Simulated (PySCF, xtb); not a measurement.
Acid–base and redox partners of [GeH4]. All species are isolated molecules in the gas phase. Strings in code marks are SMILES.

Quantity: gas-phase deprotonation enthalpy at 298 K, in kcal/mol. Enthalpy corrections at 298 K come from GFN2-xTB frequencies (xtb). For `[GeH3-]` that method makes the Ge–H stretches far too soft (908 to 988 cm⁻¹, against 2058 to 2167 cm⁻¹ in `[GeH4]`), so the anion's correction is too small and the deprotonation enthalpy is lowered with it.

Level: ωB97X-D3(BJ)/def2-TZVPD // B3LYP-D3(BJ)/def2-TZVPD (PySCF).

```csv
species,E (Ha),H(298 K) − E (Ha)
`[GeH4]`,-2079.35233,0.03304
`[GeH3-]`,-2078.75795,0.01517
H+,0,0.00236
```

Task: Work out the gas-phase deprotonation enthalpy at 298 K.

Result: H = E + (H − E) for each species, with 5/2 RT for the lone particle. The enthalpy of the separated products less that of the bound species is 0.57887 Ha, or 363.2 kcal/mol.
